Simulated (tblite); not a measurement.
C4H5FNOS (doublet state).
Structure used (GFN2-xTB), in Å, numbered top down from 1:
```xyz
13
C4H5FNOS angstrom
N     -2.5580   -0.9359    0.1126
C     -1.7017   -0.5127   -0.5175
C     -0.5734    0.0630   -1.2205
C      0.2450    0.9050   -0.2936
S     -0.3427    2.5096    0.0668
O      1.0354    0.3715    0.7075
C      0.9923   -0.9723    0.9817
F      1.5798   -1.7001   -0.0252
H     -0.9502    0.6988   -2.0265
H      0.0312   -0.7425   -1.6507
H      0.6753    2.8146    0.8691
H     -0.0291   -1.3651    1.0942
H      1.5918   -1.1334    1.8844
```

Computed with GFN2-xTB (tblite): harmonic, unscaled wavenumbers at the GFN2-xTB geometry, gas phase. Against measured fundamentals such values can be off by several per cent, at times by over 20. Modes of hydrogen on sulfur can be 10 to 20 % off. One conformer, not necessarily the lowest. Open shells enter through the occupations alone, without spin polarisation, and single modes of such species can be off by tens of per cent.

Harmonic wavenumbers (cm⁻¹): 28.0, 64.0, 112.7, 139.3, 236.6, 258.8, 267.0, 301.5, 379.2, 382.7, 531.9, 555.6, 705.0, 840.9, 865.1, 955.2, 963.5, 1008.7, 1061.3, 1095.9, 1162.9, 1214.7, 1237.6, 1248.8, 1315.0, 1397.2, 1421.7, 2386.1, 2430.8, 2903.7, 2946.2, 2961.5, 2966.8.

A = 1988, B = 1416, C = 966.9 MHz; mass 134.008 u (most abundant isotopes); point group C1, symmetry number 1; spin multiplicity 2.

**Question.** What is the zero-point energy?

**Answer.** Half the sum of the wavenumbers: 18173 cm⁻¹ = 217.40 kJ/mol.

**Question.** Entropy at 400 K, 1 bar (ideal gas, RRHO, classical rotation)?

**Answer.** Translation 176.05, rotation 125.66, vibration 148.96, spin (R ln 2) 5.76: S = 456.4 J/(mol K).

**Question.** And Cp and H(400 K) − H(0)?

**Answer.** Cp = 164.57 J/(mol K), of which vibrations give 131.31 (their classical limit is 33 R = 274.4); H(400 K) − H(0) = 42.34 kJ/mol without the zero-point energy, 29.03 from vibrations.

**Question.** What must be added to the electronic energy to get the Gibbs energy at 400 K and 1 bar?

**Answer.** ZPE + [H(400 K) − H(0)] − T·S = 217.40 + 42.34 − 182.57 = 77.17 kJ/mol.

**Question.** How do the functions run with temperature in this model?

**Answer.** 
```
 T (K)  S (J/(mol K))  Cp (J/(mol K))  H − H(0) (kJ/mol)  G − H(0) (kJ/mol)  ln q(vib)
    50          255.3            54.7               2.17             -10.60       0.83
   100          299.7            75.7               5.43             -24.54       2.08
298.15          412.1           137.8              26.90             -95.96       6.91
373.15          445.2           157.9              38.00            -128.13       8.60
   500          495.6           186.4              59.92            -187.87      11.32
   750          579.0           224.4             111.66            -322.57      16.23
  1000          647.0           248.2             170.95            -476.09      20.61
```

q(vib) and H(0) count from the zero-point level.

Hindered rotation and anharmonicity are outside this model. Other conformers, if any are populated, would add a mixing term that is left out. The structure is chiral; the term R ln 2 for an equal mix with its mirror image is left out.

The GFN2-xTB harmonic vibrations run behind this (13 atoms in its input) took 0.38 s of wall time on one thread of Arm Neoverse V1. The host was shared, so the time is rough.
